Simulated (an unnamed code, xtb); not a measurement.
# Relative energy of two structures of CH3F2Si+

Structure a is `FC[SiH+]F`, a singlet and structure b is a singlet given by its coordinates. Both are isolated ions in the gas phase, relaxed with B3LYP/6-31G*; the shapes shown needn't be the lowest conformers.

a (Å):

```xyz
7

C    -0.3803   -0.9897   -0.3708
F    -0.8013   -1.0048   -1.6784
F     0.8002    1.2006    1.2857
Si    0.2299    0.7730   -0.1107
H     0.4306   -1.7140   -0.2013
H     0.2228    1.8334   -1.1336
H    -1.2045   -1.2248    0.3195
```

b (Å):

```
atom    x (Å)    y (Å)    z (Å)
   C   1.1062   0.3900  -0.7379
   F   1.5488  -0.8022   0.1035
   F  -0.4841  -0.7999   1.5918
  Si   0.7970  -1.7402   1.5713
   H   0.1463   0.6918  -0.3282
   H   1.0582  -0.0195  -1.7433
   H   1.9062   1.1101  -0.5884
```

Close contacts (Å): C1–F2 1.52, F2–Si4 1.90, F3–Si4 1.59, C1–H5 1.09, C1–H6 1.09, C1–H7 1.09.

Estimate E(b) − E(a) at the level CCSD(T)/def2-TZVP.

Calculated at CCSD(T)/def2-TZVP: E(b) − E(a) = −88.0 kJ/mol, so structure b lies lower.

How the difference moves with the method:

| level | geometry | E(b) − E(a) (kJ/mol) | departure from the last row (kJ/mol) | job, with rough time for the two |
| --- | --- | --- | --- | --- |
| B3LYP/6-31G* | B3LYP/6-31G* | −110.4 | −22.5 | optimisation, 82 s |
| HF/def2-TZVP | B3LYP/6-31G* | −84.4 | +3.6 | part of the CCSD(T) run |
| MP2/def2-TZVP | B3LYP/6-31G* | −78.0 | +10.0 | part of the CCSD(T) run |
| CCSD(T)/def2-TZVP | B3LYP/6-31G* | −88.0 |  | single point, 2.3 min |

The levels shown agree on the order. The largest departure from CCSD(T)/def2-TZVP is that of B3LYP/6-31G*, 22.5 kJ/mol. Levels run at GFN2-xTB geometries aren't shown.

With harmonic frequencies from B3LYP/6-31G* (ideal gas, rigid rotor, one conformer each, 400 K, 1 atm): on the last row, ΔE + ΔZPE = −80.9, ΔH = −79.0, ΔG = −85.2 kJ/mol.

The correlated steps freeze 8 core orbitals. Run with the unnamed code; the last row on 1 thread of Arm Neoverse N1 on a shared host.

Run times: on one thread of Arm Neoverse N1. The machines were shared, and the unnamed code was a development build.
